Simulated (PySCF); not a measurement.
# A survey of $^{15}$N NMR shifts

[PySCF: geometry from GFN2-xTB; NMR shieldings at PBE0/pcSseg-1/GIAO; non-relativistic; equivalent nuclei averaged; one conformer; in vacuum]

Shieldings were converted by a linear fit to measured shifts: $^{15}$N: δ = -148.07 − 0.921σ (rms 6.3 ppm, 71 shifts vs CH3NO2, solution or neat liquid). Occasional misses reach two or three times the rms, and more in compound classes unlike the fitted ones.

(1) Give the $^{15}$N shifts of `FC(F)/C=C/[SiH2]N[SiH3]`, `[SiH3]N=P12C=CC(C=C1)C=C2`, `Cc1nncc(C#N)n1`, `C=C(CC)[C@@H]1NC[C@@H]1F`.

(2) Match the shifts -77.5, -123.6, -318.3, -383.2 ppm to `FC(F)(F)CN[SiH2][SiH3]`, `N#Cc1c(F)c(F)c(F)c(F)c1F`, `CN(/C=C\F)C1CCC1`, `CO[Si@@H](CC#N)O[SiH2]C`.

Results:

(1) 
```csv
compound,environment,δ (ppm)
FC(F)/C=C/[SiH2]N[SiH3],"nitrogen bonded to 2 Si, H",-396.7
[SiH3]N=P12C=CC(C=C1)C=C2,"nitrogen bonded to P, Si",-388.0
[CH3:1][c:2]1[n:3][n:4][cH:5][c:6]([C:7]#[N:8])[n:9]1,N4: pyridine-type ring nitrogen,67.5
[CH3:1][c:2]1[n:3][n:4][cH:5][c:6]([C:7]#[N:8])[n:9]1,N3: pyridine-type ring nitrogen,23.0
[CH3:1][c:2]1[n:3][n:4][cH:5][c:6]([C:7]#[N:8])[n:9]1,N8: nitrile nitrogen,-86.9
[CH3:1][c:2]1[n:3][n:4][cH:5][c:6]([C:7]#[N:8])[n:9]1,N9: pyridine-type ring nitrogen,-90.5
C=C(CC)[C@@H]1NC[C@@H]1F,amine nitrogen,-367.7
```

(2) -77.5: N#Cc1c(F)c(F)c(F)c(F)c1F (nitrile nitrogen); -123.6: CO[Si@@H](CC#N)O[SiH2]C (nitrile nitrogen); -318.3: CN(/C=C\F)C1CCC1 (enamine nitrogen); -383.2: FC(F)(F)CN[SiH2][SiH3] (nitrogen bonded to C, Si, H).

Timing: 8 timed runs behind this (PBE0/pcSseg-1 NMR shielding; inputs of 13 to 21 atoms) needed 26 s to 3.1 min of wall time each (median 73 s), on one thread of various AMD EPYC, Arm Neoverse and Intel Xeon processors (where recorded). Some hosts were shared with other jobs.
